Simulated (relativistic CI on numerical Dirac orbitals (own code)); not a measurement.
Radial Dirac CI calculation of Mg¹⁰⁺.

Command:

```sh
python run_levels.py task.json out
```

Input:

```
atom Mg  Z=12  charge=10  electrons=2
nucleus A=24  rms_radius_fm=3.0570
hamiltonian dirac-coulomb  breit=on  qed=on  c_scale=1
orbitals kli  potential=per-configuration
slater_scale 1
correlation none
mixing on
grid step=0.0125 r_max=8.8
scf mixing=0.4 start=green max_iterations=66 tolerance=1e-14 node_fill=0.05
configurations
  1s2
end
```

Output:

```
SCF 1: 1s2
 iter      energy (Ha)   residual   last orbital (Ha)
    1      -136.748879   6.78e-01    -71.00385
    2      -136.825495   4.06e-01    -68.45609
    3      -136.867522   3.33e-03    -64.76382
    4      -136.867541   5.43e-04    -64.78978
    5      -136.867541   2.74e-06    -64.78498
    6      -136.867541   5.32e-07    -64.78500
    7      -136.867541   6.11e-10    -64.78499
    8      -136.867541   2.50e-10    -64.78499
    9      -136.867541   1.04e-13    -64.78499
   10      -136.867541   3.06e-14    -64.78499
   11      -136.867541   2.31e-15    -64.78499
orbital energies (Ha): 1s -64.7850
configuration averages (Ha): Dirac-Coulomb, Breit, QED
  1s2                           -136.867541    0.021283    0.019492
levels: no., configuration, term, J, E (cm-1), weight
   1 1s2                    1S   0                0.0  1.00
lowest total energy -136.826766 Ha
end: converged
```

Against the reference input this run has: SCF tolerance 1e-14. The reference run ends at -136.826766 Ha with Breit and QED terms. The iteration limit was 66 against 150. The change (SCF tolerance 1e-14) leaves the energy and the levels as they were.
